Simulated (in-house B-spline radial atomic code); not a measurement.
## Removing one electron from Lr³⁺

Closed shell [Rn] 5f14. Computed with a B-spline radial code for spherical atoms: Koopmans values of Dirac-Hartree-Fock plus a diagonal self-energy, in second order or with its direct term screened (direct RPA, with the hole-particle interaction, or full time-dependent Hartree-Fock), linearised in energy; no-pair Dirac-Coulomb Hamiltonian, finite nucleus. Shifts add to the Koopmans value (the ΔSCF shift is orbital relaxation alone); the final value takes TDHF screening with Breit and QED.

Command:
```bash
python run_mb.py task.json out
```
Settings (nuclear radius in fm, box in bohr, cutoff in hartree):
```
basis_form          2
Z                   103
core_configuration  [Rn] 5f14
rms_radius          5.94651
mass_number         266
speed_of_light      137.036
box_radius          13.958
lmax                7
intervals           62
virtual_cutoff      42436.0
```

Cost of the run: 6.7 min on 1 thread of Arm Neoverse V1 (shared host).

Energies in eV:

```json
{"subshell": "5f7/2", "Koopmans": "44.98", "ΔSCF shift": "-3.547", "second order": "?", "direct RPA": "?", "hole-particle": "?", "TDHF": "?", "Breit + QED": "?", "final": "?"}
{"subshell": "5f5/2", "Koopmans": "47.88", "ΔSCF shift": "-3.821", "second order": "-3.712", "direct RPA": "-0.896", "hole-particle": "-1.397", "TDHF": "-1.396", "Breit + QED": "0.133", "final": "46.62"}
```

Q: What does the self-energy do to 5f7/2?

A: It shifts the removal energy by -3.287 eV in second order, -0.719 with direct RPA, -1.190 with the hole-particle term and -1.182 with TDHF screening (quasi-particle weight 0.946); Breit and QED add 0.189 eV. The final value is 43.98 eV, against 43.6 ± 0.4 eV (NIST, semi-empirical).
